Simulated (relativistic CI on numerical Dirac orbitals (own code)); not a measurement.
**What each ingredient does to the levels of Mt40+**

Base calculation: Dirac-Coulomb-Breit CI, separate exchange-only KLI orbitals for each configuration, model QED, unscaled Slater integrals.

Configuration list (outside the closed core [Kr] 4d10 4f14): 5s2 5p6 5d, 5s2 5p6 5f, 5s2 5p5 5d2, 5s2 5p6 5g, 5s2 5p5 5d 5f, 5s2 5p6 6s, 5s 5p6 5d2, 5s2 5p5 5d 5g, 5s2 5p6 6p, 5s 5p6 5d 5f, 5s2 5p6 6d, 5s2 5p5 5d 6s, 5s 5p6 5d 5g, 5s2 5p6 6f, 5s2 5p5 5d 6p, 5s2 5p6 7s, 5s2 5p6 6g, 5s2 5p6 7p, 5s 5p6 5f 6s, 5p6 5d3, 5p5 5d4, 5p5 5d3 5f, 5p6 5d 5f2, 5p6 5f3, 5p5 5d2 5f2, 5p6 5f2 5g, 5p5 5d 5f3, 5p6 5f2 6s, 5s 5p6 5f2, 5s 5p5 5f3. Double excitations out of closed p, d and f shells are left out; levels of such configurations are missing from the list, as are those of other unlisted configurations, and high levels can miss mixing partners. These lack a partner that the ground configuration has and come out too high: 5s2 5p5 5d 5g, 5s2 5p5 5d 6s, 5s2 5p5 5d 6p, 5s2 5p6 6p, 5s2 5p6 6d.

The lowest level and the first level of each name with at least 55 % of one term (blank where a level has no safe partner in the second run):

```
               Level  Base (eV)  Shift (eV)
   5s2 5p6 5d 2D_3/2      0.000       0.000
   5s2 5p6 5d 2D_5/2     35.390      -0.003
 5s2 5p5 5d2 4D°_1/2    155.031      -0.179
 5s2 5p5 5d2 4G°_9/2    189.213      -0.174
5s2 5p5 5d2 2H°_11/2    192.920      -0.175
 5s2 5p5 5d2 2G°_9/2    199.716      -0.178
 5s2 5p5 5d2 2F°_5/2    206.776      -0.177
 5s2 5p5 5d2 2P°_1/2    216.521      -0.181
5s2 5p5 5d2 4G°_11/2    224.373      -0.168
  5s2 5p6 5f 2F°_5/2    244.441      -0.172
  5s2 5p6 5f 2F°_7/2    254.851      -0.169
   5s2 5p6 6s 2S_1/2    312.074      -0.327
  5s2 5p6 6p 2P°_1/2    365.210      -0.365
5s2 5p5 5d 5f 4G_5/2    380.653      -0.339
```

At this charge energies of transitions that change n are usually good to better than 1 %, and those within a shell (Δn = 0) to a few per cent.

Problem. One thing was changed in a second run, which moved the levels as shown. Which?
A. Breit term removed
B. P86 correlation estimate
C. one mean potential for all configurations
D. configuration mixing switched off
E. QED terms removed

Solution. C. One mean potential for all configurations. One potential for all configurations removes the relaxation of the orbitals, which moves whole configurations and changes the integrals a little.

LS names give the leading component of a level, which can be under half, so a name can repeat, a term be missing and a line seem to break the LS rules.

Run times: of two timed runs behind this, the shorter took 12 s of wall time and the longer 14 s, on one thread of Arm Neoverse V1. The hosts were shared with other jobs, which can slow a run.
